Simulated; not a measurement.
Program: an electronic-structure code. Geometries: PBE0-D4/def2-TZVP. ΔE: electronic, gas phase. CBS: MP2 limit from def2 TZ/QZ plus the TZ coupled-cluster correction, frozen cores. For Se outer-core shells are correlated without core-valence functions, which leaves a few kJ/mol of doubt a bond. Scalar relativity is left out up to krypton. Each species was taken in one conformer, which may not be the lowest.

Reaction (formal exchange of groups at the Se–Si bond): `CO[Si](Cl)(Cl)[SeH]` + `N=C[SiH3]` → `N=C[SiH2][SeH]` + `CO[SiH](Cl)Cl`

| species | HF/def2-TZVPP energy (Eh) |
| --- | --- |
| `CO[Si](Cl)(Cl)[SeH]` | -3723.10470 |
| `N=C[SiH3]` | -384.17494 |
| `N=C[SiH2][SeH]` | -2784.05526 |
| `CO[SiH](Cl)Cl` | -1323.23227 |

Q: Work out ΔE.

A: ΔE = (-2784.05526) + (-1323.23227) − (-3723.10470) − (-384.17494) = -0.00789 Eh = -5.0 kcal/mol. CCSD(T)/CBS gives -2.4 kcal/mol.

Largest T1 diagnostic among the species: 0.012.

The D4 term adds +1.6 kcal/mol with B3LYP and +0.8 kcal/mol with PBE0; it sums over pairs of atoms, weighted by their polarisabilities, and B3LYP, whose exchange is more repulsive, gets the larger term. In def2-TZVPP, CCSD(T) changes the Hartree–Fock value by +2.3 kcal/mol (the triples alone add +0.4 kcal/mol) and MP2 changes it by +2.6 kcal/mol.

B3LYP here is the variant with VWN-RPA as its local correlation; programs differ in this.

Wall-clock times of runs on species here (8 to 10 atoms): PBE0-D4/def2-TZVPP single point (4 runs), 1.8 to 5.5 s each on 2 to 4 threads, plus one NVIDIA H100 GPU for one of the runs; PBE0-D4/def2-TZVP vibrational analysis (2 runs), 52 s to 2.3 min each on 2 to 4 threads. They ran on various AMD EPYC and Arm Neoverse processors. The hosts and some GPUs were shared, so the times are rough. The program was a development build.
